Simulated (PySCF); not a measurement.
An equivalent PySCF input for Po³⁺ (polonium, charge +3), [Xe] 4f14 5d10 6s2 6p1, 2P determinant, with scalar relativity by spin-free X2C-1e:

```python
from pyscf import gto, scf, dft, mp, cc
import basis_set_exchange as bse
mol = gto.M(atom="Po 0 0 0", charge=3, spin=1, symmetry="D2h",
            basis=gto.basis.parse(bse.get_basis("aug-cc-pwCVTZ-DK3", elements=["Po"], fmt="nwchem")),
            nucmod="G")
mf = dft.UKS(mol, xc="PW91,PW91").sfx2c1e()
mf.irrep_nelec = {'Ag': (12, 12), 'B1g': (3, 3), 'B2g': (3, 3), 'B3g': (3, 3), 'Au': (1, 1), 'B1u': (6, 6), 'B2u': (7, 6), 'B3u': (6, 6)}
mf.kernel()
```

It reaches the same state as the run whose output follows, with an energy that differs only through the grid. The run itself started from symmetry-adapted Hartree-Fock orbitals and held the occupation by maximum overlap, on a logarithmic radial grid, so the iterations belong to that start.

```
SCF conv_tol = 1e-09
number electrons alpha = 41  beta = 40
XC functionals = PW91,PW91
    J. P. Perdew. In P. Ziesche and H. Eschrig, editors, Proceedings of the 75. WE-Heraeus-Seminar and 21st Annual International Symposium on Electronic Structure of Solids, 11. Berlin, 1991. Akademie Verlag.
    J. P. Perdew, J. A. Chevary, S. H. Vosko, K. A. Jackson, M. R. Pederson, D. J. Singh, and C. Fiolhais.,  Phys. Rev. B 46, 6671 (1992)
    J. P. Perdew, J. A. Chevary, S. H. Vosko, K. A. Jackson, M. R. Pederson, D. J. Singh, and C. Fiolhais.,  Phys. Rev. B 48, 4978 (1993)
    J. P. Perdew. In P. Ziesche and H. Eschrig, editors, Proceedings of the 75. WE-Heraeus-Seminar and 21st Annual International Symposium on Electronic Structure of Solids, 11. Berlin, 1991. Akademie Verlag.
    J. P. Perdew, J. A. Chevary, S. H. Vosko, K. A. Jackson, M. R. Pederson, D. J. Singh, and C. Fiolhais.,  Phys. Rev. B 46, 6671 (1992)
    J. P. Perdew, J. A. Chevary, S. H. Vosko, K. A. Jackson, M. R. Pederson, D. J. Singh, and C. Fiolhais.,  Phys. Rev. B 48, 4978 (1993)
cycle= 1 E= -22195.797200677  delta_E= -0.0251  |g|= 0.215  |ddm|= 1.71
cycle= 2 E= -22195.7977941849  delta_E= -0.000594  |g|= 0.158  |ddm|= 0.397
cycle= 3 E= -22195.7991305168  delta_E= -0.00134  |g|= 0.0169  |ddm|= 0.143
cycle= 4 E= -22195.7991648311  delta_E= -3.43e-05  |g|= 0.000491  |ddm|= 0.0151
cycle= 5 E= -22195.7991648807  delta_E= -4.96e-08  |g|= 3.82e-05  |ddm|= 0.00101
cycle= 6 E= -22195.799164881  delta_E= -2.44e-10  |g|= 2.53e-06  |ddm|= 5.33e-05
converged SCF energy = -22195.799164881  <S^2> = 0.75074582  2S+1 = 2.0007457
```

Spin-orbit coupling, absent here, splits the open shell strongly.
